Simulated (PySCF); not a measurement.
**Where the electron goes**

Compound: CrCp(SnMe3)(CO)3, C11H14CrO3Sn (singlet state).
Geometry (PBE0-D3(BJ)/def2-SVP, Å), atoms numbered from 1 in this order:
```
atom  x, y, z in Å
Cr1   -1.2837   -0.0013    0.3353
C2    -2.0908   -0.6666    2.2239
C3    -2.0503    0.7594    2.2039
C4    -0.6941    1.1562    2.0823
C5     0.1066   -0.0191    2.0321
C6    -0.7600   -1.1440    2.1156
H7    -2.9854   -1.2811    2.3117
H8    -2.9080    1.4268    2.2718
H9    -0.3286    2.1811    2.0407
H10    1.1942   -0.0512    2.0041
H11   -0.4523   -2.1884    2.1037
Sn12   1.1277   -0.0091   -0.9413
C13    2.2251   -1.7818   -0.3679
C14    0.9011    0.0056   -3.0836
C15    2.2296    1.7513   -0.3397
H16    3.2055   -1.7827   -0.8667
H17    1.6665   -2.6752   -0.6807
H18    2.3838   -1.8220    0.7191
H19    0.3597   -0.8949   -3.4065
H20    0.3344    0.8952   -3.3925
H21    1.8866    0.0232   -3.5714
H22    1.6779    2.6501   -0.6495
H23    2.3787    1.7806    0.7492
H24    3.2145    1.7529   -0.8297
C25   -1.1357    1.4857   -0.7057
O26   -1.1117    2.4717   -1.3090
C27   -2.9635   -0.0082   -0.3487
O28   -4.0375   -0.0111   -0.7614
C29   -1.1305   -1.5047   -0.6816
O30   -1.1032   -2.4996   -1.2704
```

Computed, not measured: PySCF, TDDFT PBE0/def2-SVPD, vertical, gas phase, core orbitals frozen in the response, def2 core potentials past Kr. Spin–orbit coupling is left out.

Frontier orbitals with the atoms that hold most of them (Löwdin shares over 4%, at most four atoms; ? is withheld):

```tsv
orbital	ε (eV)	atoms
LUMO+2	-0.40	Cr1 24%, C29 13%, C25 11%, O30 10%
LUMO+1	-0.76	C25 21%, C29 21%, O26 14%, O30 14%
LUMO	?	?
HOMO	-6.70	Cr1 56%, C29 6%, O30 6%, C25 6%
HOMO-1	-6.75	?
HOMO-2	-6.90	Cr1 38%, Sn12 14%, C29 6%, C25 6%
HOMO-3	-7.83	C14 27%, Sn12 16%, C13 8%, C15 8%
```

Q: Which atoms hold the HOMO-1, and with what shares?

A: Cr1 (bonded to 8 C and Sn) 55%; O28 (bonded to C) 8%; C27 (bonded to Cr and O) 7%; O26 (bonded to C) 5%. By element: chromium 55%, oxygen 13% or more, carbon 7% or more.

Q: Give the leading atoms of the LUMO.

A: Cr1 (bonded to 8 C and Sn) 32%; C5 (bonded to 2 C, Cr and H) 11%; Sn12 (bonded to 3 C and Cr) 10%; C27 (bonded to Cr and O) 9%. By element: chromium 32%, carbon 20% or more, tin 10%.

Q: What is the LUMO energy, and the HOMO–LUMO gap?

A: ε(LUMO) = -0.83 eV; the gap is 5.87 eV (0.2156 hartree).

Q: How does S1 compare with the orbital gap of 5.87 eV?

A: S1 is at 3.65 eV (f = 0.0033), 2.22 eV below the gap, made of HOMO→LUMO (76%). Without the coupling terms of the response equations the lowest excitation would equal the gap.

For S1 the Löwdin share of chromium is 56% in HOMO and 32% in LUMO.

Next come S2 at 3.81 eV (f 0.0029), HOMO-1→LUMO (64%), HOMO→LUMO+2 (10%); S3 at 3.99 eV (f 0.0001), HOMO→LUMO+1 (31%), HOMO-1→LUMO (22%), HOMO→LUMO+2 (22%); S4 at 4.12 eV (f 0.0040), HOMO-1→LUMO+1 (57%), HOMO-1→LUMO+2 (19%); S5 at 4.33 eV (f 0.0010), HOMO→LUMO+2 (45%), HOMO→LUMO+5 (14%), HOMO→LUMO+1 (13%).

Time and hardware: the TDDFT PBE0/def2-SVPD run behind this (30 atoms in its input) took 7 min on 2 threads of Intel Xeon Platinum 8259CL, with a peak memory of 4.2 GiB. The host was shared with other jobs.
